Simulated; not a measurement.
Program: an electronic-structure code.

input.yaml

```yaml
accuracy: low
crystal:
  lattice:
    - [8.054832, 0.0, 0.0]
    - [0.0, 8.054832, 0.0]
    - [0.0, 0.0, 8.054832]
  atoms:
    - { symbol: C, position: [0.7393196, 0.60608951, 0.22767536] }
    - { symbol: O, position: [0.61096862, 0.55130412, 0.32803253] }
    - { symbol: H, position: [0.75580472, 0.52007846, 0.11686533] }
    - { symbol: H, position: [0.65784166, 0.51880226, 0.43257719] }
    - { symbol: H, position: [0.71345725, 0.72778646, 0.17297198] }
    - { symbol: H, position: [0.86183017, 0.61219889, 0.29185413] }
    - { symbol: C, position: [0.13635806, 0.81828852, 0.72997744] }
    - { symbol: O, position: [0.0718903, 0.70467444, 0.61426934] }
    - { symbol: H, position: [0.0309773, 0.8696687, 0.80062418] }
    - { symbol: H, position: [0.1574031, 0.65738669, 0.54385942] }
    - { symbol: H, position: [0.20399441, 0.75564443, 0.83303446] }
    - { symbol: H, position: [0.214591, 0.91998777, 0.68033055] }
    - { symbol: C, position: [0.33903836, 0.27045348, 0.46603173] }
    - { symbol: O, position: [0.31840803, 0.24888618, 0.29358049] }
    - { symbol: H, position: [0.25692973, 0.17619247, 0.52595027] }
    - { symbol: H, position: [0.3219878, 0.35632401, 0.23968804] }
    - { symbol: H, position: [0.47314416, 0.26089129, 0.50602423] }
    - { symbol: H, position: [0.28499077, 0.38593358, 0.50176034] }
    - { symbol: C, position: [0.54919299, 0.15666338, -0.03906899] }
    - { symbol: O, position: [0.55860702, 0.07175351, 0.11764797] }
    - { symbol: H, position: [0.63410226, 0.08963416, -0.11600393] }
    - { symbol: H, position: [0.49467601, 0.13181872, 0.19264768] }
    - { symbol: H, position: [0.42259878, 0.16088049, -0.08233486] }
    - { symbol: H, position: [0.57379505, 0.29079774, -0.03010395] }
    - { symbol: C, position: [0.61485988, 0.60320001, 0.69280304] }
    - { symbol: O, position: [0.76083317, 0.53701723, 0.61927701] }
    - { symbol: H, position: [0.52147771, 0.50929612, 0.70490833] }
    - { symbol: H, position: [0.85119276, 0.5990849, 0.65190182] }
    - { symbol: H, position: [0.65270046, 0.65604096, 0.81260415] }
    - { symbol: H, position: [0.57568112, 0.70119434, 0.61720844] }
    - { symbol: C, position: [0.26882718, 0.84330687, 0.31430638] }
    - { symbol: O, position: [0.29638745, 0.67216121, 0.35795913] }
    - { symbol: H, position: [0.14092451, 0.87227587, 0.36089427] }
    - { symbol: H, position: [0.41473531, 0.6468243, 0.34345568] }
    - { symbol: H, position: [0.36981995, 0.91645968, 0.38320979] }
    - { symbol: H, position: [0.27551727, 0.87254111, 0.18156469] }
basis:
  ecutwfc: 500.0
kpoints:
  mp_grid: { grid: [1, 1, 1] }
hamiltonian:
  xc: r2scan
  dispersion: d3bj
scf:
  occupations: { method: fermi_dirac, width: 0.02 }
  lower_state_search: "off"
  max_iter: 65
md:
  timestep: 0.75
  n_steps: 25
  ensemble: nvt
  temperature: 400.0
  initial_velocities: maxwell_boltzmann
  seed: 3659
  friction: 0.02
```

Run as:

```bash
$ dft run input.yaml --threads 1 --pin off --max-ram 3072MiB --backend cpu --events-out ev --progress --plain --runs-dir out
```

Does this input run?

The input was rejected before any iteration.

```
Error: YAML parse error: error: line 58 column 13: unknown variant `nvt`, expected one of nve, nve_milne, nvt_langevin, nvt_nose_hoover, npt_langevin
  --> <input>:58:13
   |
56 |   timestep: 0.75
57 |   n_steps: 25
58 |   ensemble: nvt
   |             ^ unknown variant `nvt`, expected one of nve, nve_milne, nvt_langevin, nvt_nose_hoover, npt_langevin
59 |   temperature: 400.0
60 |   initial_velocities: maxwell_boltzmann
```

Cost: the r2SCAN-D3(BJ) dynamics run behind this (36 atoms in its input) lasted 0.02 s of wall time on one thread of Arm Neoverse V2. The host was shared, and the program was a development build.
